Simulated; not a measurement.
Stepwise reaction of `[Cl][InH][Cl]` with methanol, as a gas-phase model of exchange steps in deposition or etching. ΔE in kJ/mol; ΔG adds harmonic PBE0-D4 terms to CCSD(T)/CBS, at 1 bar.

Computed with an electronic-structure code on PBE0-D4/def2-TZVP structures; ΔE is electronic, products minus reactants. CCSD(T)/CBS is the MP2 limit (def2-TZVPP, def2-QZVPP) plus CCSD(T) − MP2 in def2-TZVPP, frozen cores. This one scheme is used for every species. DFT in def2-TZVPP. B3LYP here is the variant with VWN-RPA as its local correlation; programs differ in this. def2 core potentials past Kr. For In outer-core shells are correlated without core-valence functions, which leaves a few kJ/mol of doubt a bond. One conformer a species, not always the lowest.

| step | reaction | PBE-D4 | B3LYP-D4 | ωB97M-V | CCSD(T)/CBS | ΔG(600 K) |
| --- | --- | --- | --- | --- | --- | --- |
| 1 | `[Cl][InH][Cl]` + CH₃OH → `C[O][InH][Cl]` + HCl | 81.9 | 85.6 | 89.4 | 82.8 | 76.9 |
| 2 | `C[O][InH][Cl]` + CH₃OH → `C[O][InH][O]C` + HCl | 98.0 | 100.5 | 103.4 | 97.6 | 85.9 |

By hand: ΔE of the 2 steps together at CCSD(T)/CBS.

(82.8) + (97.6) = 180.4 kJ/mol, or 90.2 kJ/mol a step.

In ΔE each step is higher than the one before. All are uphill at CCSD(T)/CBS. ΔG lies between 76.9 and 85.9 kJ/mol a step. PBE-D4 differs from CCSD(T)/CBS by -0.9 to 0.4 kJ/mol a step. Isolated molecules leave out the surface, adducts and barriers. Largest T1 diagnostic: 0.017.

Wall-clock times of runs on species here (2 to 12 atoms): PBE-D4/def2-TZVPP single point (5 runs), 0.25 to 3.4 s each on 2 to 4 threads; CCSD(T)/def2-QZVPP single point (2 runs), 0.95 to 87 s each on 2 threads. The processor was Arm Neoverse V1 (where recorded). Some hosts were shared, so the times are rough. The program was a development build.
